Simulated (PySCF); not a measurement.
C6H4Cl, charge +1, singlet, at a GFN2-xTB geometry (a state made from the parent by changing its charge). Base run: SVWN5/STO-3G in PySCF.

Here is a job for PySCF.
```python
from pyscf import gto, scf, dft

mol = gto.Mole()
mol.atom = '''
    Cl    1.93825069    1.04882747    0.02645322
    C     0.45458217    0.24089651    0.00614659
    C     0.46445102   -1.19249117   -0.00999275
    C    -0.76461497   -1.66688391   -0.02461017
    C    -2.01873151   -1.25018804   -0.02933668
    C    -1.96135740    0.16892572   -0.01285265
    C    -0.78457867    0.88006295    0.00404910
    H     1.38960991   -1.74343539   -0.00926089
    H    -2.94210276   -1.79994508   -0.04250556
    H    -2.92020087    0.67064053   -0.01439491
    H    -0.81607190    1.96074060    0.01603603
'''
mol.basis = 'sto-3g'
mol.charge = 1
mol.verbose = 4
mol.build()

mf = dft.RKS(mol)
mf.xc = 'lda,vwn'
mf.kernel()
```

The base run was repeated with changes; each row names its change, and settings that it needs were set with it.

```tsv
change	ΔE vs base (kcal/mol)	<S^2>	SCF cycles	outcome
base	0.000	0.000	12	converged
charge = 2; multiplicity = 2	332.0	0.753	15	converged
charge = 1; multiplicity = 5	144.5	6.002	14	converged
charge = 1; multiplicity = 5; reference = restricted open-shell	-	-	17	not converged
reference = unrestricted	0.000	0.000	12	converged
charge = 2; multiplicity = 4	380.2	3.753	15	converged
charge = 1; multiplicity = 3; reference = restricted open-shell	-	-	14	not converged
charge = 2; multiplicity = 2; reference = restricted open-shell	-	-	50	not converged
charge = 1; multiplicity = 3	32.61	2.003	15	converged
charge = 0; multiplicity = 2	-149.2	0.755	12	converged
charge = 3; multiplicity = 1	-	-	50	not converged
```

Open shells are given as the SCF converged; they aren't shown to be the lowest states, and a large step between rows can be another state.

All states are at the same geometry, so the differences are vertical. Another spin state of an ion may lie lower. Anions depend strongly on diffuse functions, and one that lies above the neutral species isn't bound at this level. A row whose <S^2> is well above S(S+1) is a mixture of spin states.
